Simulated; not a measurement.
Reaction (redistribution): `F[SiH2][CH2][GeH3]` + `[CH3][AlH][O]BN` → `NBO[SiH2]F` + `[CH3][AlH][CH2][GeH3]`

Computed with an electronic-structure code on PBE0-D4/def2-TZVP structures; ΔE is electronic, products minus reactants. CCSD(T)/CBS is the MP2 limit (def2-TZVPP, def2-QZVPP) plus CCSD(T) − MP2 in def2-TZVPP, frozen cores. DFT in def2-TZVPP. For Ge outer-core shells are correlated without core-valence functions, which leaves a few kJ/mol of doubt a bond. Scalar relativity is left out up to krypton. Each species was taken in one conformer, which may not be the lowest.

```json
{"level": "PBE0-D4", "ΔE (kcal/mol)": "8.0"}
{"level": "ωB97X-V", "ΔE (kcal/mol)": "8.2"}
```

(1) What does CCSD(T)/CBS give? (Best estimate.)

Largest T1 diagnostic among the species: 0.012.

Results:

(1) Computed: +7.8 kcal/mol. The listed levels differ from it by 0.2, 0.4 kcal/mol.

CCSD(T)/CBS has its own doubt, a few kJ/mol and more with outer-core shells, so smaller differences from it don't rank the levels.

Wall times of runs on species here (10 to 13 atoms): PBE0-D4/def2-TZVPP single point (4 runs), 2.4 to 4.4 s each; CCSD(T)/def2-TZVPP single point (4 runs), 1.8 to 4.6 min each. They ran on 4 threads of Arm Neoverse V1 (where recorded). Some hosts were shared, and the program was a development build.
